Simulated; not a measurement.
Program: an electronic-structure code. Geometries: PBE0-D4/def2-TZVP. ΔE: electronic, gas phase. CCSD(T)/CBS is the MP2 limit (def2-TZVPP, def2-QZVPP) plus CCSD(T) − MP2 in def2-TZVPP, frozen cores. This one scheme is used for every species. DFT in def2-TZVPP. One conformer a species, not always the lowest.

`B[SiH2]C(F)Cl` + CH₄ → `C[SiH2]C(F)Cl` + BH₃  (formal exchange of groups at the Si–B bond)

| level | ΔE (kcal/mol) |
| --- | --- |
| PBE-D4 | -1.0 |
| PBE0-D4 | -2.2 |
| ωB97X-V | -3.6 |
| ωB97M-V | -4.6 |
| PBE | -0.5 |
| PBE0 | -1.8 |
| MP2/CBS(def2) | -5.5 |
| CCSD/CBS(def2) | -3.8 |

Q: What does CCSD(T)/CBS give? (Best estimate.)

A: The calculation gave: -3.7 kcal/mol. The listed levels differ from it by 2.7, 1.5, 0.1, -0.9, 3.2, 1.9, -1.8, -0.1 kcal/mol.

Largest T1 diagnostic among the species: 0.012.

From PBE to PBE0 (25 % exact exchange), in def2-TZVPP and without D4, ΔE moves by −1.2 kcal/mol. The D4 term adds −0.7 kcal/mol with B3LYP and −0.4 kcal/mol with PBE0; it sums over pairs of atoms, weighted by their polarisabilities, and B3LYP, whose exchange is more repulsive, gets the larger term.

B3LYP here is the variant with VWN-RPA as its local correlation; programs differ in this.

CCSD(T)/CBS has its own doubt, a few kJ/mol and more with outer-core shells, so smaller differences from it don't rank the levels.

Wall times of runs on species here (4 to 11 atoms): B97M-V/def2-TZVPP single point (2 runs), 1 to 1.1 s each on 2 threads; CCSD(T)/def2-TZVPP single point (4 runs), 0.55 s to 2.3 min each on 2 to 4 threads. They ran on Arm Neoverse V1 or Arm Neoverse V2 (where recorded). Some hosts were shared, so the times are rough. The program was a development build.
